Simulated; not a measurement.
Neutral praseodymium, 59 electrons, occupied as [Xe] 4f3 6s2 (the NIST ground configuration).

Calculated with a radial shooting solver on a logarithmic mesh with Libxc functionals: scalar-relativistic Kohn-Sham, RPBE, spin-polarised, spherical densities, finite nucleus; open shells are filled with parallel spins first (spin-orbit coupling, left out, can overturn this in heavy ions); Fermi nuclear charge, rms radius 4.8919 fm.

Energy parts (eV):
total: -251359.57
kinetic: 266939.97
electron-nucleus: -609808.04
Hartree: 97391.66
exchange-correlation: -5883.16

Orbitals (lengths in bohr, moments of r in powers of bohr):
orbital,occ.,eigenvalue (eV),<r>
1s up,1,-41813.76,0.02409
1s down,1,-41813.76,0.02409
2s up,1,-6726.689,0.1031
2s down,1,-6726.688,0.1031
2p up,3,-6018.555,0.09055
2p down,3,-6018.556,0.09055
3s up,1,-1451.289,0.2723
3s down,1,-1450.578,0.2723
3p up,3,-1226.992,0.2705
3p down,3,-1226.283,0.2704
3d up,5,-912.1956,0.2475
3d down,5,-911.6485,0.2474
4s up,1,-289.1404,0.6227
4s down,1,-287.1080,0.6224
4p up,3,-215.9021,0.6596
4p down,3,-213.8393,0.6593
4d up,5,-111.1759,0.7275
4d down,5,-109.0642,0.7273
4f up,3,-1.8414,1.179
4f down,0,-0.0375,1.354
5s up,1,-39.5556,1.504
5s down,1,-38.1119,1.517
5p up,3,-21.8943,1.757
5p down,3,-20.7868,1.780
6s up,1,-3.4656,4.509
6s down,1,-3.3116,4.610

The highest occupied level is 4f up at -1.841 eV. Spin moment in Bohr magnetons: 3. The spin density at the nucleus is 1.597 e/bohr^3 (1s 0.010, 2s -0.131, 3s -3.964, 4s -0.496, 5s 5.064, 6s 1.114). Summed over all electrons, <r^2> = 91.13 bohr^2, which gives a Langevin (diamagnetic) susceptibility term of -72.2 x 10^-6 cm^3/mol. For comparison, the ionisation energy in NIST's Atomic Spectra Database is 5.470 eV (semi-empirical). In exact Kohn-Sham theory the highest level is minus the ionisation energy, but local and semilocal functionals leave it too shallow, through self-interaction and a potential that decays too fast; potentials with the right tail come closer. The electron density at the nucleus is 4.338e+05 e/bohr^3 (large components only). The density falls to 0.001 e/bohr^3 at r = 5.40 bohr.

Run time: the calculation behind this took 0.25 s of wall time on one thread (processor not recorded).
